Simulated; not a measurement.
Reactions of C₂H₆FInO, SMILES `C[O][In]([CH3])[F]`.

Program: an electronic-structure code. Geometries: PBE0-D4/def2-TZVP. ΔE: electronic, gas phase. CCSD(T)/CBS adds triple-zeta CCSD(T) − MP2 to the extrapolated MP2 energy (def2 sets, frozen cores). This one scheme is used for every species. DFT in def2-TZVPP. Elements past krypton have def2 core potentials. For Br, Ga, Ge, In, Se, Sn outer-core shells are correlated without core-valence functions, which leaves a few kJ/mol of doubt a bond. Scalar relativity is left out up to krypton. Each species was taken in one conformer, which may not be the lowest. Close contacts that the SMILES don't draw, and that count in the energies: Ga···S 2.70 Å in `N[SiH](S)[GaH2]`; O···In 2.38 Å in `[CH3][In]([F])[O][Si](O)(O)O`.

```json
{"reaction": "`C[O][In]([CH3])[F]` + H₂Se → `[CH3][In]([F])[SeH]` + CH₃OH", "ωB97X-V (kcal/mol)": "-19.7", "CCSD(T)/CBS(def2) (kcal/mol)": "-20.2"}
{"reaction": "`C[O][In]([CH3])[F]` + `[OH][In]([F])[SH]` → `C[O][In]([F])[SH]` + `[CH3][In]([OH])[F]`", "ωB97X-V (kcal/mol)": "2.4", "CCSD(T)/CBS(def2) (kcal/mol)": "2.1"}
{"reaction": "`C[O][In]([CH3])[F]` + `N[SiH](S)[GaH2]` → `C[O][In]([F])[SH]` + `C[SiH](N)[GaH2]`", "ωB97X-V (kcal/mol)": "-3.5", "CCSD(T)/CBS(def2) (kcal/mol)": "-1.9"}
{"reaction": "`C[O][In]([CH3])[F]` + `[NH2][Sn][Br]` → `C[O][In]([CH3])[NH2]` + `[F][Sn][Br]`", "ωB97X-V (kcal/mol)": "1.5", "CCSD(T)/CBS(def2) (kcal/mol)": "1.1"}
{"reaction": "`C[O][In]([CH3])[F]` + `N[SiH2][GeH3]` → `C[O][In]([NH2])[F]` + `C[SiH2][GeH3]`", "ωB97X-V (kcal/mol)": "8.2", "CCSD(T)/CBS(def2) (kcal/mol)": "8.0"}
{"reaction": "`C[O][In]([CH3])[F]` + `BO[Si](O)(O)O` → `[CH3][In]([F])[O][Si](O)(O)O` + `BOC`", "ωB97X-V (kcal/mol)": "-17.0", "CCSD(T)/CBS(def2) (kcal/mol)": "-17.9"}
{"reaction": "`C[O][In]([CH3])[F]` + `N#CC[SeH]` → `[CH3][In]([F])[SeH]` + `COCC#N`", "ωB97X-V (kcal/mol)": "-15.7", "CCSD(T)/CBS(def2) (kcal/mol)": "-14.3"}
{"reaction": "`C[O][In]([CH3])[F]` + `N=C(F)F` → `CN=C(F)F` + `[CH3][In]([OH])[F]`", "ωB97X-V (kcal/mol)": "-6.1", "CCSD(T)/CBS(def2) (kcal/mol)": "-6.8"}
{"reaction": "`C[O][In]([CH3])[F]` + `N=CCl` → `C[O][In]([F])[Cl]` + `CC=N`", "ωB97X-V (kcal/mol)": "-28.9", "CCSD(T)/CBS(def2) (kcal/mol)": "-28.5"}
```

Largest T1 diagnostic: 0.016, for `C[O][In]([F])[SH]`.

Wall times of runs on species here (3 to 14 atoms): PBE0-D4/def2-TZVPP single point (25 runs), 0.56 to 10 s each on 2 to 4 threads, plus one NVIDIA H100 GPU for 2 of the runs; wB97X-V/def2-TZVPP single point (25 runs), 1.3 to 32 s each on 2 to 4 threads, plus one NVIDIA H100 GPU for 2 of the runs; PBE0-D4/def2-TZVP relaxation (25 runs), 3.7 s to 4.5 min each on 2 to 4 threads, plus one NVIDIA H100 GPU for 4 of the runs; PBE0-D4/def2-TZVP vibrational analysis (24 runs), 4.5 s to 5.5 min each on 2 to 4 threads, plus one NVIDIA H100 GPU for 4 of the runs. They ran on various AMD EPYC, Arm Neoverse and Intel Xeon processors (where recorded). Some hosts and some GPUs were shared, so the times are rough. The program was a development build.
